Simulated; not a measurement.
The gradient vanishes at this geometry of C5H10Si.

```xyz
16

Si     2.3423    -0.9630     0.4705
C     -1.4296    -1.1439    -0.5269
C     -0.5819     1.5965     0.8616
C      0.1363     1.0157    -0.3391
C      0.9912    -0.1939    -0.2225
C     -0.2691    -0.2946    -1.0030
H      3.3041    -0.2380     1.3429
H      2.6341    -2.4039     0.2455
H     -1.2904    -2.1920    -0.8312
H     -2.3800    -0.7919    -0.9585
H     -1.5203    -1.1283     0.5672
H     -0.9204     0.8108     1.5497
H     -1.4587     2.1862     0.5505
H      0.0877     2.2627     1.4260
H      0.4988     1.7782    -1.0397
H     -0.1442    -0.3005    -2.0930
```
Charge 0, spin multiplicity 1.

### Question
Is this stationary point a minimum or a saddle point for PBE/def2-TZVP, restricted as run? Give the evidence from the Hessian.

### Answer
Minimum. Harmonic wavenumbers (cm⁻¹): 116, 118, 175, 176, 241, 306 (the lowest ones). Another start of this set ends 58.3 kcal/mol lower at this level (C[SiH]1CC=CC1; Cs).
